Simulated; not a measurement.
Results of a calculation; reference values are marked as such.
Species: Sb16+. Configuration: [Ar] 3d10 4s2 4p5 (the NIST ground configuration). Level of theory: scalar-relativistic Kohn-Sham, exchange-only LDA, spin-polarised, spherical densities, finite nucleus; open shells are filled with parallel spins first (spin-orbit coupling, left out, can overturn this in heavy ions); Fermi nuclear charge, rms radius 4.6802 fm (a radial shooting solver on a logarithmic mesh with Libxc functionals).

Radial electron density D(r) = 4 pi r^2 rho(r):

r (bohr),D(r) (e/bohr),spin D(r)
0.002346,7.147,-0.0000283
0.002666,8.772,-0.0000238
0.00303,10.72,-0.0000117
0.003417,12.88,0.0000113
0.003883,15.57,0.0000565
0.004378,18.49,0.000130
0.004976,22.07,0.000260
0.005656,26.11,0.000474
0.006377,30.31,0.000794
0.007247,35.19,0.00133
0.008237,40.36,0.00216
0.009287,45.34,0.00334
0.01056,50.60,0.00525
0.0119,55.24,0.00788
0.01353,59.59,0.0120
0.01537,63.01,0.0180
0.01733,65.11,0.0259
0.0197,65.99,0.0375
0.02221,65.52,0.0523
0.02525,63.83,0.0731
0.02869,61.39,0.0996
0.03235,59.09,0.130
0.03677,57.49,0.167
0.04179,57.66,0.206
0.04712,59.97,0.242
0.05355,64.78,0.271
0.06038,70.87,0.284
0.06862,77.64,0.272
0.07799,82.77,0.231
0.08794,84.42,0.167
0.09995,81.86,0.0847
0.1136,75.32,0.0158
0.1281,67.46,-0.00525
0.1456,60.22,0.0489
0.1641,57.01,0.179
0.1865,58.44,0.373
0.212,63.38,0.553
0.239,67.86,0.625
0.2717,68.51,0.542
0.3063,63.17,0.332
0.3482,51.86,0.0852
0.3957,38.25,-0.00127
0.4461,27.22,0.193
0.5071,19.83,0.690
0.5763,16.72,1.31
0.6498,15.66,1.74
0.7385,14.11,1.85
0.8327,11.33,1.59
0.9464,7.521,1.10
1.076,4.050,0.607
1.213,1.840,0.280
1.378,0.6218,0.0960
1.567,0.1593,0.0248
1.766,0.03364,0.00527
2.007,0.004604,0.000724
2.263,0.0005051,0.0000793

D(r) has 3 maxima, at r = 0.0200, 0.0872, 0.259 bohr, and minima at 0.0389, 0.168 bohr, inside which lie 1.99, 11.06 electrons.

The run behind this took 0.17 s of wall time on one thread (processor not recorded).
